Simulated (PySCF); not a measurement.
Work out the structure from these simulated measurements.

Formula: C7H8.

| Item | Value |
| --- | --- |
| Polarisability | 80.7 au [PBE0/def2-SVPD] |
| Couplings | largest of the computed one-bond spin–spin couplings (means over like bonds): 13C–1H +263.2, 13C–13C +200.8, 13C–1H +173.7, 13C–1H +170.6, 13C–1H +169.6, 13C–1H +167.8, 13C–1H +165.8, 13C–1H +162.1 Hz [B3LYP/pcJ-1, spin–dipole term left out] |
| Triplet | lowest triplet excitation (Tamm–Dancoff): 4.28 eV [TDA PBE0/def2-SVPD] |
| UV, strongest line | among the 6 lowest singlet transitions: S6 at 7.02 eV (177 nm, f = 0.144) [TDDFT PBE0/def2-SVPD] |
| Dipole | 0.89 D [PBE0/def2-SVPD] |
| Rotational structure | rotational constants A, B, C: 4.328, 1.996, 1.508 GHz [GFN2-xTB] |
| 1H NMR | chemical shifts (computed TMS as zero) by class: 5.95 (1 H), 5.57 (1 H), 5.43 (1 H), 1.71 (1 H), 1.55 (1 H), 1.24 (1 H), 1.11 (1 H), 0.59 (1 H) ppm [GIAO PBE0/pcSseg-1] |
| 13C NMR | chemical shifts (computed TMS as zero) by class: 148.1 (1 C), 121.0 (1 C), 89.5 (1 C), 73.1 (1 C), 27.4 (1 C), 19.5 (1 C), 10.5 (1 C) ppm [GIAO PBE0/pcSseg-1] |

Gas-phase values; electronic properties from PySCF, density fitting. Levels stand in brackets. NMR shifts are as computed; neighbouring signals can stand in another order in a measured spectrum. Isolated species at its GFN2-xTB geometry (one conformer only). Each NMR value is the plain mean over a class of atoms that symmetry, rotation or inversion makes alike.

Question: Propose a structure and show how it fits.

Answer: Numbering: `[CH:1]#[C:2][C@@H:3]1[CH2:4][C@@H:5]1[CH:6]=[CH2:7]`. Its formula, C7H8, gives 4 degrees of unsaturation: 1 ring and 3 π bonds in the structure found. 7 carbons fall into 7 classes; from least to most shielded: alkene CH carbon [C6] (148.1 ppm), terminal =CH2 carbon [C7] (121.0 ppm), alkyne carbon [C2] (89.5 ppm), terminal alkyne carbon [C1] (73.1 ppm), allylic carbon [C5] (27.4 ppm), three-membered-ring carbon [C4] (19.5 ppm), propargylic carbon [C3] (10.5 ppm). Hydrogen classes from least to most shielded: 1 H on an alkene CH carbon, C6 (5.95 ppm), 1 H on a terminal =CH2 carbon, C7 (5.57 ppm), 1 H on a terminal =CH2 carbon, C7 (5.43 ppm), 1 H on a propargylic carbon, C3 (1.71 ppm), 1 H on an allylic carbon, C5 (1.55 ppm), 1 H on a terminal alkyne carbon, C1 (1.24 ppm), 1 H on a three-membered-ring carbon, C4 (1.11 ppm), 1 H on a three-membered-ring carbon, C4 (0.59 ppm). The couplings run between: +263.2 Hz, terminal alkyne carbon [C1] and its hydrogen; +200.8 Hz, terminal alkyne carbon [C1] and alkyne carbon [C2]; +173.7 Hz, propargylic carbon [C3] and its hydrogen; +170.6 Hz, three-membered-ring carbon [C4] and its hydrogen; +169.6 Hz, three-membered-ring carbon [C4] and its hydrogen; +167.8 Hz, allylic carbon [C5] and its hydrogen; +165.8 Hz, terminal =CH2 carbon [C7] and its hydrogen; +162.1 Hz, alkene CH carbon [C6] and its hydrogen. The optimised geometry has point group C1 and is an asymmetric top. Structure: `C#C[C@@H]1C[C@@H]1C=C`. Computed isomers that give other values at the same levels: `C#CC1=C[C@H]1CC` (13C chemical shifts (computed TMS as zero) by class: 132.0 (1 C), 120.7 (1 C), 107.9 (1 C), 77.8 (1 C), 36.7 (1 C), 29.2 (1 C), 15.3 (1 C) ppm); `C#CC(=C)CC=C` (13C chemical shifts (computed TMS as zero) by class: 145.7 (1 C), 137.5 (1 C), 131.6 (1 C), 120.8 (1 C), 88.6 (1 C), 88.5 (1 C), 50.0 (1 C) ppm); `C#C[C@H]1CC12CC2` (13C chemical shifts (computed TMS as zero) by class: 91.0 (1 C), 71.6 (1 C), 19.8 (1 C), 19.4 (1 C), 11.0 (1 C), 10.7 (1 C), 8.5 (1 C) ppm). The assignments are read from this structure; whether some other isomer fits the data as well wasn't checked. The mirror image fits equally.

Shape of the structure used: `[CH:1]#[C:2][C@@H:3]1[CH2:4][C@@H:5]1[CH:6]=[CH2:7]`: C4–C5–C6–C7 145°.

Wall time of the runs with 15 atoms in the input: PBE0/pcSseg-1 NMR shielding (4 runs), 15 to 47 s each; TDDFT PBE0/def2-SVPD, 21 s; B3LYP/pcJ-1 indirect spin-spin coupling, 30 s. They ran on one thread of various AMD EPYC and Arm Neoverse processors (where recorded). Each time covers all that its run computed. Some hosts were shared with other jobs, which can slow a run.
